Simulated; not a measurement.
Question: Spin polarisation of the 4s1 shell in neutral potassium. Start: [Ar] 4s(up 0.5, down 0.5); electrons of 4s are moved from spin down to spin up, other shells keep equal spins. All-electron calculation, non-relativistic Kohn-Sham, LDA (Slater exchange, Perdew-Wang correlation), spin-polarised, spherical densities, point nucleus. Program: a radial shooting solver on a logarithmic mesh with Libxc functionals. Estimate the energy gained and the exchange splitting at a moment of 1 Bohr magnetons.

Answer: At moment 1 the spin-polarisation energy is -0.145 eV and the 4s exchange splitting 0.633 eV, that is 0.633 eV per Bohr magneton; E = -I m^2/4 would give I = 0.578 eV.

Time and hardware: two timed runs behind this needed 0.15 s of wall time each, on one thread (processor not recorded).
